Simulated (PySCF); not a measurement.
Species: 4-ethylbenzaldehyde, C₉H₁₀O.
SMILES with atom numbers: `[CH3:1][CH2:2][c:3]1[cH:4][cH:5][c:6]([CH:7]=[O:8])[cH:9][cH:10]1` (hydrogens: H11, H12, H13 on C1; H14, H15 on C2; H16 on C4; H17 on C5; H18 on C7; H19 on C9; H20 on C10)

Geometry (PBE0-D3(BJ)/def2-SVP, Å), atoms numbered from 1 in this order:
```
atom  x, y, z in Å
C1     2.8827    0.6883    0.2437
C2     2.0100   -0.2016   -0.6391
C3     0.5522   -0.1105   -0.2806
C4     0.0204   -0.8958    0.7550
C5    -1.3118   -0.7854    1.1244
C6    -2.1490    0.1213    0.4613
C7    -3.5690    0.2424    0.8486
O8    -4.0991   -0.3941    1.7249
C9    -1.6300    0.9078   -0.5709
C10   -0.2927    0.7927   -0.9367
H11    2.5881    1.7450    0.1530
H12    3.9439    0.6049   -0.0358
H13    2.7876    0.4096    1.3044
H14    2.3421   -1.2486   -0.5494
H15    2.1449    0.0798   -1.6956
H16    0.6702   -1.6079    1.2715
H17   -1.7383   -1.3939    1.9253
H18   -4.1477    0.9955    0.2523
H19   -2.2846    1.6133   -1.0916
H20    0.1064    1.4086   -1.7472
```

The calculation used PBE0-D3(BJ)/def2-SVP geometry optimisation, gas phase (PySCF 2.14.0).

Take the most abundant isotopes and a rigid rotor. The values belong to one conformer with, in the numbering `[CH3:1][CH2:2][c:3]1[cH:4][cH:5][c:6]([CH:7]=[O:8])[cH:9][cH:10]1`, C1–C2–C3–C4 -84°, C5–C6–C7–O8 0°.

Question: Give the principal moments of inertia and the rotational constants in cm⁻¹.

Answer: Ia = 126.95, Ib = 733.78, Ic = 813.49 u·Å²; 505379 MHz·u·Å²/I gives 3981, 688.7 and 621.2 MHz, that is A = 0.13279, B = 0.02297, C = 0.02072 cm⁻¹.

Question: What kind of rotor is it?

Answer: A near-prolate asymmetric top; Ray's κ = -0.960.

Question: What does the inertial defect say?

Answer: Not planar: Δ = Ic − Ia − Ib = -47.24 u·Å². For a rigid frame Δ = −2 Σ m c², so Σ m c² = 23.62 u·Å² lies off the ab plane: 7.49 from hydrogen and 16.13 from heavier atoms. The atom farthest from that plane is 1.59 Å away.

Question: Give the other two planar moments, Paa and Pbb, and the rms extents of the mass along the axes.

Answer: Paa = Σ m a² = (Ib + Ic − Ia)/2 = 710.16 and Pbb = Σ m b² = (Ia + Ic − Ib)/2 = 103.33 u·Å². With the mass M = 134.07 u, the rms extents √(P/M) along a, b and c are 2.30, 0.88, 0.42 Å.

Question: Which types of transition are allowed, and where do some lines up to J = 4 fall?

Answer: The dipole components are |μa| = 3.46 D, |μb| = 1.38 D, |μc| = 0.16 D. Intensities carry the squares of the components, which stand as 1.00 : 0.16 : 0.00 (a : b : c). Some lines, for components of 0.1 D or more:

| type | branch | J(Ka,Kc) | MHz | lower level (cm⁻¹) |
| --- | --- | --- | --- | --- |
| b | R | 4(0,4) ← 3(1,3) | 2102 | 0.366 |
| a | R | 2(0,2) ← 1(0,1) | 2619 | 0.044 |
| a | R | 2(1,1) ← 1(1,0) | 2687 | 0.156 |
| c | Q | 4(1,4) ← 4(0,4) | 3001 | 0.436 |
| c | Q | 2(1,2) ← 2(0,2) | 3226 | 0.131 |
| b | Q | 1(1,0) ← 1(0,1) | 3360 | 0.044 |
| b | Q | 4(1,3) ← 4(0,4) | 3676 | 0.436 |
| a | R | 3(2,2) ← 2(2,1) | 3930 | 0.575 |
| a | R | 3(1,2) ← 2(1,1) | 4031 | 0.245 |
| a | R | 4(0,4) ← 3(0,3) | 5230 | 0.262 |
| b | R | 4(1,4) ← 3(0,3) | 8231 | 0.262 |
| c | R | 4(1,3) ← 3(0,3) | 8906 | 0.262 |
| b | Q | 3(2,1) ← 3(1,2) | 9781 | 0.380 |
| b | Q | 2(2,0) ← 2(1,1) | 9877 | 0.245 |
| b | R | 2(2,0) ← 1(1,1) | 12632 | 0.154 |
| b | R | 4(2,3) ← 3(1,2) | 15015 | 0.380 |
| b | R | 4(2,2) ← 3(1,3) | 15435 | 0.366 |
| b | Q | 3(3,0) ← 3(2,1) | 16625 | 0.706 |
| b | Q | 3(3,1) ← 3(2,2) | 16630 | 0.706 |
| c | R | 3(3,1) ← 2(2,1) | 20560 | 0.575 |
| b | R | 4(3,1) ← 3(2,2) | 21872 | 0.706 |
| c | Q | 4(4,1) ← 4(3,1) | 23279 | 1.436 |
| c | R | 4(4,0) ← 3(3,0) | 28521 | 1.261 |

Question: Estimate the classical rotational partition function at 10 K, 25 K and 298.15 K.

Answer: Point group C1, symmetry number σ = 1; q = (√π/σ)·√((kT/h)³/(ABC)), k/h = 20836.6 MHz/K: 4080 at 10 K, 16100 at 25 K, 665000 at 298.15 K.

Not checked by PBE0-D3(BJ)/def2-SVP frequencies. These are rigid-rotor constants of the computed structure; measured ground-state constants (B0) also hold zero-point vibration. A rigid rotor knows nothing of internal rotation, which can split or shift real lines.

The PBE0-D3(BJ)/def2-SVP geometry optimisation behind this (20 atoms in its input) needed 89 s of wall time on one thread of Arm Neoverse V2, with a peak memory of 0.87 GiB. The host was shared with other jobs.
